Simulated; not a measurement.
Geometry optimisation, DFT PBEsol, scalar-relativistic, plane waves, PAW.

Input:

```yaml
crystal:
  lattice:
    - [7.53, 0.0, 0.0]
    - [-3.765, 6.521171, 0.0]
    - [0.0, 0.0, 13.0]
  atoms:
    - { symbol: B, position: [0.0, 0.0, 0.07692308] }
    - { symbol: "N", position: [0.22222222, 0.11111112, 0.07692308] }
    - { symbol: B, position: [1.0e-08, 0.33333335, 0.07692308] }
    - { symbol: "N", position: [0.22222223, 0.44444446, 0.07692308] }
    - { symbol: B, position: [1.0e-08, 0.6666667, 0.07692308] }
    - { symbol: "N", position: [0.22222224, 0.77777781, 0.07692308] }
    - { symbol: B, position: [0.33333333, 0.0, 0.07692308] }
    - { symbol: "N", position: [0.55555556, 0.11111112, 0.07692308] }
    - { symbol: B, position: [0.33333334, 0.33333335, 0.07692308] }
    - { symbol: "N", position: [0.55555557, 0.44444446, 0.07692308] }
    - { symbol: B, position: [0.33333335, 0.6666667, 0.07692308] }
    - { symbol: "N", position: [0.55555557, 0.77777781, 0.07692308] }
    - { symbol: B, position: [0.66666667, 0.0, 0.07692308] }
    - { symbol: "N", position: [0.88888889, 0.11111112, 0.07692308] }
    - { symbol: B, position: [0.66666667, 0.33333335, 0.07692308] }
    - { symbol: "N", position: [0.8888889, 0.44444446, 0.07692308] }
    - { symbol: B, position: [0.66666668, 0.6666667, 0.07692308] }
    - { symbol: "N", position: [0.88888891, 0.77777781, 0.07692308] }
    - { symbol: C, position: [0.85185185, 0.03703704, 0.18692308] }
    - { symbol: O, position: [0.70370371, 0.29629631, 0.18923077] }
basis:
  ecutwfc: 420.0
kpoints:
  mp_grid: { grid: [2, 2, 1] }
hamiltonian:
  xc: pbesol
scf:
  occupations: { method: gaussian, width: 0.05 }
  lower_state_search: "off"
relax:
  f_tol: 0.03
  max_steps: 60
  adjacent_minimum: "off"
```

Command:

```bash
$ dft run input.yaml --threads 1 --pin off --max-ram 3072MiB --backend cpu --events-out ev --progress --plain --runs-dir out
```

Task: Where does it end, and by what steps?

Result: The run converged. The force dipped under the threshold on the way, but the program's further checks kept it going. Limits of this set-up: coarse k mesh, slab without dipole correction, no dispersion correction for a molecule that may bind weakly. After 37 steps the energy has fallen by 11.186 eV; C19 moved furthest, 2.28 Å. Parted: N14–C19, B15–O20. Joined: C19–O20.

```csv
step,energy less start (eV),largest force component (eV/Å),accepted
0,0.0000,4.217,yes
2,-2.6588,1.457,yes
4,-4.0145,2.359,yes
6,-6.0726,3.719,yes
8,-8.0055,2.186,yes
10,-9.5262,9.306,yes
12,-10.6934,2.479,yes
14,-11.0759,0.242,yes
16,-11.1671,0.100,yes
18,-11.1748,0.887,no
20,-11.1801,0.052,yes
22,-11.1815,0.079,yes
24,-11.1821,0.084,yes
26,-11.1829,0.417,yes
28,-11.1847,0.009,yes
30,-11.1850,0.174,yes
32,-11.1854,0.039,yes
34,-11.1858,0.087,yes
36,-11.1860,0.002,yes
37,-11.1860,0.001,yes
```

```xyz
20
Lattice="7.5300 0.0000 0.0000 -3.7650 6.5212 0.0000 0.0000 0.0000 13.0000" Properties=species:S:1:pos:R:3
B -0.009 -0.048 0.801
N 1.245 0.677 0.800
B -1.264 2.127 0.802
N -0.010 2.851 0.794
B -2.520 4.300 0.801
N -1.265 5.024 0.800
B 2.500 -0.048 0.801
N 3.755 0.677 0.800
B 1.245 2.126 0.799
N 2.500 2.851 0.799
B -0.010 4.299 0.799
N 1.245 5.024 0.799
B 5.010 -0.048 0.799
N 6.265 0.677 0.801
B 3.755 2.126 0.799
N 5.010 2.851 0.801
B 2.500 4.300 0.799
N 3.755 5.024 0.801
C 5.762 1.788 4.025
O 4.874 1.243 4.470
```

Whether the end is a true minimum wasn't checked by a vibrational analysis.

Time of the run: 4.1 min on 1 thread of Arm Neoverse V2 (shared host), peak memory 0.75 GiB.
